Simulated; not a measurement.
U4+, configuration [Rn] 5f2. Method: Dirac Kohn-Sham, RPBE, spin-unpolarised, spherical densities, finite nucleus; open shells fill j = l - 1/2 first; Fermi nuclear charge, rms radius 5.8571 fm; computed with a radial shooting solver on a logarithmic mesh with Libxc functionals. Some entries of the table are withheld. Estimate them.

orbital  occ.  eigenvalue (hartree)  <1/r> (bohr^-1)
1s1/2       2             -4251.419            122.4
2s1/2       2             -795.2252            30.96
2p1/2       2             -767.6385            30.95
2p3/2       4             -627.0217            22.79
3s1/2       2             -201.8052            11.27
3p1/2       2             -189.0847            11.19
3p3/2       4             -156.6875            9.030
3d3/2       4             -136.2540            8.933
3d5/2       6             -129.6785            8.498
4s1/2       2             -52.46844            4.831
4p1/2       2             -46.70204            4.724
4p3/2       4             -38.25646            3.983
4d3/2       4             -28.99571            3.803
4d5/2       6             -27.44158            3.650
4f5/2       6             -15.27593            3.383
4f7/2       8             -14.87103            3.325
5s1/2       2             -12.73680            2.142
5p1/2       2             -10.49368              (1)
5p3/2       4              -8.49551              (2)
5d3/2       4                   (3)            1.538
5d5/2       6                   (4)            1.482
6s1/2       2              -3.07234           0.9213
6p1/2       2              -2.39977           0.8276
6p3/2       4              -2.03752           0.7233
5f5/2       2              -1.46720           0.9926
5f7/2       0              -1.43148           0.9721

Answer. 
(1) 5p1/2 <1/r> (bohr^-1): 2.032
(2) 5p3/2 <1/r> (bohr^-1): 1.759
(3) 5d3/2 eigenvalue (hartree): -5.19084
(4) 5d5/2 eigenvalue (hartree): -4.89264

Timing: the run behind this took 0.25 s of wall time on one thread of Arm Neoverse N1. The host was shared with other jobs, which can slow a run.
